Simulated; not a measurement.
Gas-phase electronic energies from the program, PBE0-D4/def2-TZVP geometries. CCSD(T)/CBS is the MP2 limit (def2-TZVPP, def2-QZVPP) plus CCSD(T) − MP2 in def2-TZVPP, frozen cores. This one scheme is used for every species. Functionals use def2-TZVPP.

Consider the ligand exchange at the Si–C bond: `C[Si]1(C)CO1` + HCl → `C[Si]1(Cl)CO1` + CH₄.

| level | ΔE (kJ/mol) | difference from CCSD(T)/CBS |
| --- | --- | --- |
| PBE-D4 | -104.4 | 1.0 |
| r2SCAN-D4 | -109.8 | -4.4 |
| ωB97X-V | -105.8 | -0.4 |
| ωB97M-V | -106.1 | -0.7 |
| B2PLYP | -108.8 | -3.4 |
| r2SCAN | -110.2 | -4.8 |
| PBE0 | -105.3 | 0.1 |
| MP2/def2-TZVPP | -107.9 | -2.5 |
| SCS-MP2/def2-TZVPP | -107.6 | -2.2 |
| CCSD/def2-TZVPP | -102.6 | 2.8 |
| HF/def2-QZVPP | -113.2 | -7.8 |
| MP2/def2-QZVPP | -109.3 | -3.9 |
| SCS-MP2/def2-QZVPP | -109.1 | -3.7 |
| HF/CBS(def2) | -113.2 | -7.8 |
| MP2/CBS(def2) | -110.5 | -5.1 |
| CCSD/CBS(def2) | -105.1 | 0.3 |
| CCSD(T)/CBS | -105.4 | 0 |

Largest T1 diagnostic among the species: 0.012.

In def2-TZVPP, CCSD(T) changes the Hartree–Fock value by +10.6 kJ/mol (the triples alone add −0.3 kJ/mol) and MP2 changes it by +5.5 kJ/mol.

CCSD(T)/CBS has its own doubt, a few kJ/mol and more with outer-core shells, so smaller differences from it don't rank the levels.

Wall times of runs on species here (2 to 13 atoms): B97M-V/def2-TZVPP single point (3 runs), 0.7 to 16 s each; CCSD(T)/def2-TZVPP single point (4 runs), 0.25 s to 5.8 min each. They ran on 2 to 4 threads of Arm Neoverse N1 or Arm Neoverse V1 (where recorded). Some hosts were shared with other jobs. The program was a development build.
